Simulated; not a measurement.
Species: Si29H34(Cl)2 nanodot, groups spread as far apart as possible, charge 0, multiplicity 1, gas phase. Level: PBE-D3(BJ)/def2-SVP.  1 Ha = 27.2114 eV.

```tsv
state (all at the geometry of the parent)	total energy (Ha)
parent, N electrons	-9329.20239
N − 1 electrons	-9328.92394
N + 1 electrons	-9329.25250
```

The Kohn–Sham HOMO–LUMO gap of the parent is 3.55 eV, and the atom farthest from the centroid lies 5.9 Å from it.

### Question
Work out the vertical ionisation energy, the vertical electron affinity and the fundamental gap. Read what the fundamental gap exceeds the Kohn–Sham gap by as a charging energy e²/C, and give C and the radius of a conducting sphere of that capacitance.

### Answer
IE = E(N − 1) − E(N) = 0.27845 Ha = 7.58 eV. EA = E(N) − E(N + 1) = 0.05011 Ha = 1.36 eV. Both are measured against an electron at rest far away. Fundamental gap IE − EA = 6.22 eV. The basis has no diffuse functions, which puts the anion too high, so the affinity is too small and the gap too large. Charging energy U = 6.22 − 3.55 = 2.67 eV. C = e²/U = 0.1602 aF·eV / 2.67 eV = 0.060 aF. A sphere has C = 4πε₀R, so R = 14.40 eV·Å / U = 5.4 Å, against 5.9 Å to the farthest nucleus. The reading is a model: it holds as far as a semilocal functional adds the electron as a classical charge, and a dielectric around the species lowers U.
